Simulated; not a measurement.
## Which is lower?

The two ends of one reaction step of C2H6ClSi, doublet (PBE0-D4/def2-TZVP).

A:

```xyz
10
angstrom
H -1.0919 -0.9496 0.7790
Si 1.1865 -0.4729 0.0514
Cl 1.0926 -1.5933 -1.6734
C -0.5579 -0.0117 0.5912
C -1.2259 0.8188 -0.4253
H 1.8761 -1.2984 1.0763
H 1.9821 0.7430 -0.2419
H -0.4530 0.5102 1.5499
H -1.7102 0.3608 -1.2771
H -1.0984 1.8932 -0.4302
```

B:

```xyz
10
angstrom
H -1.4156 -2.4311 0.9650
Si 1.2773 -0.3407 0.0272
Cl 0.8567 -1.5037 -1.6169
C -0.1162 0.8384 0.3351
C -1.2211 0.9085 -0.4000
H 1.4787 -1.2469 1.1844
H 2.5429 0.3847 -0.2430
H -0.0112 1.5163 1.1823
H -1.3783 0.2564 -1.2539
H -2.0131 1.6182 -0.1803
```

Computed with an electronic-structure code (basis: def2-TZVPP); correlated methods freeze the cores; orbitals are unrestricted. B3LYP uses VWN-RPA correlation.

Problem. Which structure is lower at CCSD(T), and by how much? (To be estimated.)

Solution. By the calculation: A, by 1.744 eV (electronic energy, against the other). By their contacts, A is C₂H₆ClSi ([CH2][CH2][SiH2][Cl]) and B is a complex of C₂H₅ClSi (C=C[SiH2]Cl) + H.

All methods give the same order:

```tsv
method	E(B) − E(A) (eV)
SPW92	1.927
PBE-D4	1.765
BLYP-D4	1.701
r2SCAN-D4	1.961
B97M-V	1.847
PBE0-D4	1.883
B3LYP-D4	1.813
r2SCAN0-D4	2.043
BHLYP-D4	1.919
CAM-B3LYP-D4	1.860
wB97X-V	1.850
wB97M-V	1.805
B2PLYP	1.765
PBE-QIDH	1.872
RPA on PBE	1.710
HF	1.704
MP2	1.607
CCSD	1.819
CCSD(T)	1.744
```

The T1 diagnostic stays at or below 0.012. ⟨S²⟩ of the unrestricted Hartree–Fock references: 0.75 to 0.76 (a pure state has 0.75).

Labels in which every atom is bracketed show which atoms are joined, not bond orders.

For scale, one of the runs: CCSD(T)/def2-TZVPP, 230 basis functions, launched by `dft run in.yaml --threads 8 --pin off --events-out ev --progress --plain --max-ram 19148MiB`. The run took 3.5 min on 8 CPU threads of an Intel Xeon (shared host), with 10 GiB of host memory at its peak.
